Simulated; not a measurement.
`C[B](F)[GeH3]` + `OCO` → `O[B](F)[GeH3]` + `CCO`  (formal exchange of groups at a B–C bond)

Isolated molecules relaxed with PBE0-D4/def2-TZVP; ΔE leaves out vibrations. CBS: MP2 limit from def2 TZ/QZ plus the TZ coupled-cluster correction, frozen cores. This one scheme is used for every species. Functionals use def2-TZVPP. B3LYP here is the variant with VWN-RPA as its local correlation; programs differ in this. For Ge outer-core shells are correlated without core-valence functions, which leaves a few kJ/mol of doubt a bond. Scalar relativity is left out up to krypton. Each species was taken in one conformer, which may not be the lowest.

```csv
level,ΔE (kJ/mol),difference from CCSD(T)/CBS
r2SCAN-D4,-146.7,3.5
B3LYP-D4,-146.5,3.7
ωB97X-V,-144.5,5.7
ωB97M-V,-147.3,2.9
B2PLYP,-149.8,0.4
PBE,-141.4,8.8
r2SCAN,-146.8,3.4
PBE0,-144.5,5.7
B3LYP,-146.8,3.4
HF/def2-TZVPP,-150.1,0.1
MP2/def2-TZVPP,-153.9,-3.7
CCSD(T)/def2-TZVPP,-149.6,0.6
HF/def2-QZVPP,-151.0,-0.8
MP2/def2-QZVPP,-154.6,-4.4
SCS-MP2/def2-QZVPP,-153.4,-3.2
MP2/CBS(def2),-154.5,-4.3
CCSD(T)/CBS,-150.2,0
```

Largest T1 diagnostic among the species: 0.013.

From PBE to PBE0 (25 % exact exchange), in def2-TZVPP and without D4, ΔE moves by −3.1 kJ/mol.

CCSD(T)/CBS has its own doubt, a few kJ/mol and more with outer-core shells, so smaller differences from it don't rank the levels.

Wall-clock times of runs on species here (7 to 10 atoms): PBE0-D4/def2-TZVPP single point (4 runs), 1 to 4 s each; PBE0-D4/def2-TZVP vibrational analysis (3 runs), 53 s to 2.4 min each. They ran on 2 to 4 threads of various AMD EPYC and Arm Neoverse processors (where recorded). Some hosts were shared with other jobs. The program was a development build.
